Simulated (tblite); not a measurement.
A tight-binding relaxation on `CC[C@@H]1CCCCP1`.

Computed with GFN2-xTB geometry optimisation, gas phase (tblite 0.8.0). Start geometry: from a force field or distance geometry. The input is one job of a driver script: a line of settings, then coordinates in Å.

Command:
```bash
OMP_NUM_THREADS=1 python probes_run.py task.json out
```

Input:
```
{"job": {"kind": "relax", "xc": "GFN2-xTB", "basis": "xTB"}, "charge": 0, "multiplicity": 1}
C      3.054800     0.136100     0.226700
C      1.929800    -0.887100     0.067100
C      0.604400    -0.289700    -0.384900
C     -0.006200     0.680400     0.643900
C     -1.311800     1.327500     0.201800
C     -2.431600     0.316200    -0.058200
C     -2.086900    -0.670500    -1.165600
P     -0.589400    -1.676400    -0.768200
H      4.000000    -0.366600     0.443700
H      3.167600     0.718400    -0.687200
H      2.844400     0.827700     1.050300
H      2.270900    -1.644000    -0.648700
H      1.802200    -1.418400     1.040700
H      0.766600     0.255900    -1.329800
H     -0.179500     0.158600     1.604700
H      0.703100     1.480200     0.877200
H     -1.129400     1.919400    -0.711500
H     -1.641900     2.029900     0.965600
H     -3.338200     0.862800    -0.329000
H     -2.648700    -0.213800     0.883300
H     -1.932800    -0.137900    -2.103800
H     -2.936300    -1.348700    -1.308300
H     -0.915900    -2.033200     0.569500
```

Problem. Give the output.

Solution. 
```
step      E/eV     max force
  0    -684.74317    0.910
  1    -684.78242    0.419
  2    -684.79577    0.323
  3    -684.80519    0.228
  4    -684.81129    0.203
  5    -684.81487    0.139
  6    -684.81676    0.101
  7    -684.81803    0.089
  8    -684.81910    0.081
  9    -684.81986    0.063
... (20 lines left out)
 30    -684.82433    0.020
 31    -684.82440    0.016
 32    -684.82446    0.015
 33    -684.82451    0.012
 34    -684.82455    0.013
 35    -684.82458    0.012
 36    -684.82461    0.014
 37    -684.82464    0.013
 38    -684.82467    0.012
 39    -684.82469    0.010
```

«max force» is the largest atomic force in eV/Å.

Problem. From which step on does the largest force stay under 0.1 eV/Å, and how much energy is left to gain from there?

Solution. From step 7 (0.089 eV/Å), 6.7 meV above the end.

Main results: energy lowered by 1.9 kcal/mol over 39 steps; largest atomic force 0.010 eV/Å at the end.

Hardware: one thread of an Arm Neoverse V2, shared host with 32 logical CPUs at a one-minute load of 14. Cost: 0.26 s wall.
Labels such as C1 count atoms from 1, the log's own numbers from 0.
